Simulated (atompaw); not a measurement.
**Pseudopotential generation for cerium (Ce): PAW (atompaw), PBEsol, scalar-relativistic.**

```json
{"Element": "Ce (Z = 58)", "Generator": "atompaw 4.2.0.5", "Type": "PAW", "Functional": "PBEsol", "Relativity": "scalar-relativistic", "Frozen core": "[Kr] 4d10 4f1", "Valence charge": "11", "Reference configuration": "5s2 5p6 5d1 6s2 6p0", "Partial waves": "5s (bound): rc 1.70 bohr; 6s (bound): rc 2.05 bohr; 5p (bound): rc 3.00 bohr; 6p (bound, empty): rc 2.55 bohr; 5d (bound): rc 3.00 bohr; 5d channel at 0.95 Ry: rc 3.00 bohr", "Local potential": "bessel scheme, radius 2.35 bohr", "Core correction": "smooth core density matched at 1.75 bohr", "Augmentation charge": "sinc compensation charge, radius 2.45 bohr; PAW radius 3.00 bohr; waves and projectors: modrrkj vanderbiltortho"}
```

All-electron outer shells of the reference configuration (PBEsol, scalar-relativistic, ld1.x):

```
shell  level (eV)  outermost node (bohr)  outermost maximum (bohr)
   4d     -110.40                   0.31                      0.66
   5s      -40.61                   0.75                      1.37
   5p      -23.22                   0.81                      1.55
   4f       -5.42                      –                      0.71
   6s       -3.77                   1.82                      3.72
   5d       -3.07                   0.92                      2.18
   6p       -1.33                   2.15                      4.84
```

Q: Estimate the cutoffs (Ry, on a coarse ladder) from which the occupation-weighted sum of valence levels, in a spherical-Bessel basis at the reference potential, stays within 10 and 1 mRy of its value at 400 Ry.

A: 15 Ry and 30 Ry.

Q: What does a ghost test show?

A: No extra level below or beside the all-electron valence levels (s, p, d, f tested).

Q: Is the overlap operator S = 1 + Σ q|β⟩⟨β| positive definite (Bessel basis up to 400 Ry)?

A: Yes: its lowest eigenvalue is 0.08 (s channel).

Q: Which valence shell sets the plane-wave cutoff?

A: 5s: its level needs 18 Ry to come within 1 mRy, against 10 Ry for 5d.

Run time: the atompaw run behind this took 12 s of wall time on one thread (processor not recorded).
